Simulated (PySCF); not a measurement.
This PySCF input asks for the NMR shieldings of SMILES CC#[C][Ge@H]([NH2])[Br], C$_{3}$H$_{6}$BrGeN; the geometry comes from GFN2-xTB.

```python
import basis_set_exchange as bse
import numpy as np
from pyscf import gto, dft
from pyscf.prop import nmr

atoms = """
C     2.762102   -0.592875    0.010885
C     1.407814   -0.116652    0.161918
C     0.283420    0.293631    0.309340
Ge   -1.523630    0.898799    0.398938
N    -2.807364   -0.369942    0.289029
Br   -1.865204    2.204060   -1.435567
H     2.756014   -1.647113   -0.265107
H     3.307107   -0.472083    0.946607
H     3.267182   -0.024139   -0.769202
H    -1.793793    1.719187    1.634817
H    -2.914262   -0.860378   -0.588198
H    -2.878188   -1.033182    1.045232
"""
names = dict.fromkeys(["C", "Ge", "N", "Br", "H"], "pcSseg-1")
basis = {el: gto.basis.parse(bse.get_basis(n, elements=[el], fmt="nwchem")) for el, n in names.items()}
mol = gto.M(atom=atoms, basis=basis, charge=0, verbose=0)
mf = dft.RKS(mol, xc="PBE0")
mf.grids.level = 2
mf.grids.alignment = dft.numint.BLKSIZE   # the property module wants whole blocks of grid points
mf.conv_tol = 1e-9
mf.kernel()

calc = nmr.RKS(mf)   # GIAO
C = mf.mo_coeff
Co = C[:, mf.mo_occ > 0]
resp = mf.gen_response(singlet=True, hermi=2)
def vind(x):   # induced exchange potential for any number of trial vectors
    d = np.einsum("pi,xij,qj->xpq", C, 2 * x.reshape(-1, C.shape[1], Co.shape[1]), Co, optimize=True)
    return np.einsum("xpq,pi,qj->xij", resp(d - d.transpose(0, 2, 1)), C, Co, optimize=True).ravel()
mo1, _ = nmr.rhf.solve_mo1(calc, with_cphf=vind)
sigma = calc.kernel(mo1)
for i, s in enumerate(sigma):   # ppm
    print("%2d %-2s %9.2f" % (i, mol.atom_pure_symbol(i), np.trace(s) / 3))
```

**Question.** What are the results?

**Answer.** 
```
 0 C     181.33
 1 C      75.96
 2 C      98.79
 3 Ge   1344.05
 4 N     241.05
 5 Br   2630.81
 6 H      29.67
 7 H      29.67
 8 H      29.60
 9 H      26.05
10 H      30.95
11 H      31.30
```

These numbers come from an equivalent density-fitted implementation of the same equations, which agrees with the script to about 0.01 ppm for H and up to a few tenths of a ppm for heavy atoms, so last digits may differ.

Relativistic effects, spin–orbit coupling among them, are left out; they matter for Br, Ge and for the light atoms bonded to it.

Size and cost of the density-fitted run: 180 basis functions, 55 s wall time on 1 thread of an Arm Neoverse N1, shared host; peak memory 0.77 GiB.
